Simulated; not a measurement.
An input meant for trans-Ni(OH)2(en)2 (C₄H₁₈N₄NiO₂) (charge 0, triplet; scaled by 0.92; with a point charge).

```yaml
crystal:
  periodic: [true, true, true]
  atoms:
    - {symbol: C, position_ang: [2.378787, 1.302519, -0.123237]}
    - {symbol: C, position_ang: [1.431905, 2.327447, 0.068658]}
    - {symbol: C, position_ang: [-2.317341, -1.448238, -0.069046]}
    - {symbol: C, position_ang: [-1.285895, -2.387832, 0.123717]}
    - {symbol: N, position_ang: [1.892358, 0.135228, 0.325766]}
    - {symbol: N, position_ang: [0.234397, 1.933184, -0.396496]}
    - {symbol: N, position_ang: [-1.931663, -0.247792, 0.395728]}
    - {symbol: N, position_ang: [-0.121822, -1.893433, -0.324948]}
    - {symbol: Ni, position_ang: [-0.028737, 0.028524, -0.000011]}
    - {symbol: O, position_ang: [-0.003591, 0.015213, 1.888354]}
    - {symbol: O, position_ang: [-0.014204, 0.002666, -1.888360]}
    - {symbol: H, position_ang: [-0.114249, 0.862114, 2.170384]}
    - {symbol: H, position_ang: [-0.861711, 0.107172, -2.170887]}
    - {symbol: H, position_ang: [1.612239, 0.127571, 1.250489]}
    - {symbol: H, position_ang: [2.469752, -0.588621, 0.144468]}
    - {symbol: H, position_ang: [3.262793, 1.587126, 0.316429]}
    - {symbol: H, position_ang: [2.560140, 1.204717, -1.125282]}
    - {symbol: H, position_ang: [1.344050, 2.523791, 1.070098]}
    - {symbol: H, position_ang: [1.789156, 3.185009, -0.370486]}
    - {symbol: H, position_ang: [0.256179, 1.574951, -1.298846]}
    - {symbol: H, position_ang: [-0.421254, 2.607105, -0.320447]}
    - {symbol: H, position_ang: [-1.573671, -0.266612, 1.298239]}
    - {symbol: H, position_ang: [-2.610125, 0.403091, 0.319099]}
    - {symbol: H, position_ang: [-3.172572, -1.811273, 0.369907]}
    - {symbol: H, position_ang: [-2.513871, -1.362224, -1.070606]}
    - {symbol: H, position_ang: [-1.187280, -2.568058, 1.125889]}
    - {symbol: H, position_ang: [-1.564075, -3.274007, -0.315694]}
    - {symbol: H, position_ang: [-0.115660, -1.613652, -1.249776]}
    - {symbol: H, position_ang: [0.605956, -2.465694, -0.143094]}
basis:
  gaussian: {orbitals: cc-pVDZ, point_charges: [{charge: 2.00, position_ang: [5.778, -0.906, 0.617]}]}
magnetization: {spin_polarized: true, initial_magnetization: 2}
hamiltonian: {xc: {name: LC-wPBE}}
scf: {lower_state_search: light}
output: {forces: true}
```

```sh
$ dft run in.yaml --threads 2 --pin off --events-out ev --progress --plain --max-ram 22528MiB --backend cuda --devices 0, --max-vram 18GiB
```

It prints (some lines left out):

```
Error: YAML parse error: error: line 2 column 3: crystal: missing field `lattice` (a structure is typed as `lattice` and `atoms`, a molecule's as `atoms` in Å alone, or read from a run's directory, `checkpoint`)
 --> <input>:2:3
1 | crystal:
2 |   periodic: [true, true, true]
3 |   atoms:
4 |     - {symbol: C, position_ang: [2.378787, 1.302519, -0.123237]}
```

In this input the species is marked periodic without a cell. The input was rejected before any iteration.

Run time: the run behind this (29 atoms in its input) lasted 0.05 s of wall time on one NVIDIA H100 GPU, with 2 threads of AMD EPYC 7R13. The host and GPU were shared, and the program was a development build.
